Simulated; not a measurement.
## Worked example: CHBr2F + CHI2 → CHBrF + CHBrI2

Species: CHBr2F (dibromofluoromethane) `FC(Br)Br`, singlet; CHI2 `I[CH]I`, doublet; CHBrF `F[CH]Br`, doublet; CHBrI2 (bromodiiodomethane) `BrC(I)I`, singlet. A radical takes Br: the energy is the difference in strength between two C–Br bonds in different surroundings.

Shapes, held fixed at every level: PBE0-D4/def2-TZVP. Programs: an electronic-structure code. The zero-point and thermal change to 298 K, harmonic and unscaled (PBE0-D4/def2-TZVP), is +0.5 kJ/mol.

At CCSD(T)/def2-TZVPP; 1 Eh = 2625.50 kJ/mol:

```
species   energy (Eh)
 CHBr2F  -5283.774106
   CHI2   -632.845953
  CHBrF  -2711.003960
 CHBrI2  -3205.606009
```

Work out ΔH(298 K) of the reaction at this level.


1. Products less reactants: (-2711.003960) + (-3205.606009) − [(-5283.774106) + (-632.845953)] = 0.010090 Eh = +26.5 kJ/mol.
2. With the thermal change: +26.5 + (+0.5) = +27.0 kJ/mol.

Other levels give +11.9 (MP2/def2-SVP) to +27.5 kJ/mol (PBE-D4/def2-TZVPP). No measured value is set beside it here. Open shells run unrestricted unless RO is named. For atoms past krypton def2 sets carry core potentials with scalar relativity. Relativity is left out for Br unless named. Correlated rows may include outer-core shells of Br, I, which these sets cover unevenly.

Time and hardware: 36 timed runs behind this (inputs of 4 to 5 atoms) took 1.5 s to 4.8 min of wall time each (median 6.5 s), on 2 to 4 threads of Arm Neoverse V1 (where recorded). Some hosts were shared with other jobs. The program was a development build.
